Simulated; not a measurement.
A set of 12 reactions (substitution), with CCSD(T)/CBS values in kJ/mol:

```csv
reaction,ΔE
`BCC#CF` + HI → `BCI` + `C#CF`,-15.8
`CN=CC(C)=N` + H–F → `C/N=C\F` + `CC=N`,53.3
`B[CH](C)[GeH3]` + HCl → `C[CH](Cl)[GeH3]` + BH₃,87.5
`C#CCCN` + HCl → `C#CCCCl` + NH₃,-15.8
`N[C@@H](F)[Si@@H](O)F` + H₂S → `NC(F)S` + `O[SiH2]F`,40.1
`C[CH](C)[Ge][F]` + `[OH][Ti]([OH])([OH])[OH]` → `CC(C)[O][Ti]([OH])([OH])[OH]` + `[F][GeH]`,51.2
`B[CH](C)[GeH3]` + `C=C=N` → `BC(C)N=C=C` + GeH₄,63.1
`[CH3][Cd][O]C(C)(C)C` + `[NH2][In]([F])[F]` → `CC(C)(C)[NH][In]([F])[F]` + `[CH3][Cd][OH]`,-13.8
`CO[Si](N)(O)O` + `N=C=S` → `CN=C=S` + `N[Si](O)(O)O`,-40.1
`NC[SiH3]` + `NCN` → `NCNCN` + SiH₄,29.9
`CN1B[SiH2]1` + `[OH][Zr]([OH])([OH])[SH]` → `C[O][Zr]([OH])([OH])[SH]` + `B1N[SiH2]1`,25.6
`C=C[SiH2][GeH3]` + `BN[SiH3]` → `BN([SiH3])C=C` + `[SiH3][GeH3]`,42.1
```

Calculated with an electronic-structure code (gas phase, PBE0-D4/def2-TZVP geometries, no zero-point term in ΔE). CBS: MP2 limit from def2 TZ/QZ plus the TZ coupled-cluster correction, frozen cores. This one scheme is used for every species. DFT in def2-TZVPP. B3LYP here is the variant with VWN-RPA as its local correlation; programs differ in this. def2 core potentials past Kr. For Cd, Ge, I, In, Ti, Zr outer-core shells are correlated without core-valence functions, which leaves a few kJ/mol of doubt a bond. Scalar relativity is left out up to krypton. Each species was taken in one conformer, which may not be the lowest. Close contacts that the SMILES don't draw, and that count in the energies: I···B 2.50 Å in `BCI`.

(1) Give the mean, mean absolute and largest difference (level minus CCSD(T)/CBS, kJ/mol) for: PBE-D4, r2SCAN-D4, PBE0-D4, B3LYP-D4, ωB97M-V, PBE, PBE0, B3LYP, HF/def2-TZVPP, MP2/def2-TZVPP, CCSD(T)/def2-TZVPP, HF/def2-QZVPP, SCS-MP2/def2-QZVPP, MP2/CBS(def2). (Best estimate.)

The largest T1 diagnostic in the set is 0.024, for `[OH][Ti]([OH])([OH])[OH]` (customary mark 0.02).

CCSD(T)/CBS is a level of theory with its own doubt, and the functionals carry their triple-zeta basis error, so these figures describe this set and don't rank the functionals.

Answers

(1) The calculation gave: 
```json
{"level": "PBE-D4", "mean": "-0.7", "mean absolute": "4.0", "largest": "-15.8"}
{"level": "r2SCAN-D4", "mean": "-0.3", "mean absolute": "4.7", "largest": "-17.0"}
{"level": "PBE0-D4", "mean": "0.2", "mean absolute": "4.3", "largest": "-10.5"}
{"level": "B3LYP-D4", "mean": "-1.5", "mean absolute": "6.1", "largest": "-15.3"}
{"level": "ωB97M-V", "mean": "0.3", "mean absolute": "4.4", "largest": "-15.5"}
{"level": "PBE", "mean": "-1.2", "mean absolute": "5.0", "largest": "-22.7"}
{"level": "PBE0", "mean": "-0.2", "mean absolute": "5.2", "largest": "-16.6"}
{"level": "B3LYP", "mean": "-2.2", "mean absolute": "7.2", "largest": "-25.9"}
{"level": "HF/def2-TZVPP", "mean": "-4.2", "mean absolute": "15.4", "largest": "36.0"}
{"level": "MP2/def2-TZVPP", "mean": "0.1", "mean absolute": "2.3", "largest": "-5.7"}
{"level": "CCSD(T)/def2-TZVPP", "mean": "-0.3", "mean absolute": "3.4", "largest": "6.2"}
{"level": "HF/def2-QZVPP", "mean": "-4.6", "mean absolute": "15.4", "largest": "35.4"}
{"level": "SCS-MP2/def2-QZVPP", "mean": "-1.6", "mean absolute": "2.3", "largest": "-6.5"}
{"level": "MP2/CBS(def2)", "mean": "0.4", "mean absolute": "4.8", "largest": "10.2"}
```

Wall times of runs on species here (2 to 19 atoms): PBE-D4/def2-TZVPP single point (46 runs), 0.2 to 15 s each on 2 to 4 threads, plus one NVIDIA H100 GPU for 5 of the runs; B3LYP-D4/def2-TZVPP single point (46 runs), 0.25 to 18 s each on 2 to 4 threads, plus one NVIDIA H100 GPU for 5 of the runs; B97M-V/def2-TZVPP single point (37 runs), 0.45 to 30 s each on 2 to 4 threads, plus one NVIDIA H100 GPU for 4 of the runs; CCSD(T)/def2-QZVPP single point (13 runs), 0.75 to 54 s each on 2 to 4 threads, plus one NVIDIA H100 GPU for 3 of the runs; PBE0-D4/def2-TZVP relaxation (46 runs), 0.6 s to 3.4 min each on 2 to 4 threads, plus one NVIDIA H100 GPU for 6 of the runs; PBE0-D4/def2-TZVP vibrational analysis (34 runs), 1.2 s to 3.4 min each on 2 to 4 threads, plus one NVIDIA H100 GPU for 2 of the runs. They ran on various AMD EPYC, Arm Neoverse and Intel Xeon processors (where recorded). Some hosts and some GPUs were shared with other jobs. The program was a development build.
